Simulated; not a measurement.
CH4BrNOSi, SMILES `N=C[SiH](O)Br`. Charge 0, multiplicity 1.

Cartesian coordinates in Å:
```
N 1.820 -0.799 -0.059
C 0.638 -0.953 -0.493
Si -0.724 0.328 -0.271
O -0.175 1.532 0.688
Br -2.467 -0.697 0.650
H 1.921 0.103 0.415
H 0.423 -1.890 -1.020
H -1.158 0.929 -1.548
H -0.279 1.447 1.638
```

Question: List the harmonic frequencies (cm⁻¹, unscaled) at PBE0-D4/def2-TZVP. (An estimate is asked.)

Answer: The calculation gave: 65, 109, 186, 228, 236, 385, 470, 629, 695, 758, 822, 866, 939, 1181, 1218, 1410, 1677, 2263, 3057, 3416, 3918.

Question: Is this a minimum?

Answer: Yes, all 21 modes are real.

Question: Give the ideal-gas thermochemistry at 298.15 K and 1 bar (rigid rotor, harmonic oscillator; point group C1, symmetry number 1).

Answer: Zero-point energy 146.7 kJ/mol; H(298) − E = 167.8 kJ/mol; entropy 360.3 J/(mol·K), of which translation 171.7, rotation 118.0, vibration 70.6; G(298) − E = 60.4 kJ/mol. Modes under 100 cm⁻¹ are hindered rotations or soft bends, so the harmonic entropy is rough.

Question: And at 400, 500, 600, 800 and 1000 K?

Answer: 
```
T (K)  H − E (kJ/mol)  S (J/mol/K)  G − E (kJ/mol)
  400           179.3        393.3            22.0
  500           192.0        421.6           -18.8
  600           205.8        446.8           -62.2
  800           236.0        490.0          -156.0
 1000           268.6        526.4          -257.8
```

Question: Rotational constants (cm⁻¹)?

Answer: 0.1554, 0.04484, 0.03799.

Wall times of runs on this molecule (9 atoms): PBE0-D4/def2-TZVP relaxation, 37 s; PBE0-D4/def2-TZVP vibrational analysis, 2.5 min. They ran on 4 threads of Intel Xeon Platinum 8175M. The hosts were shared with other jobs. The program was a development build.
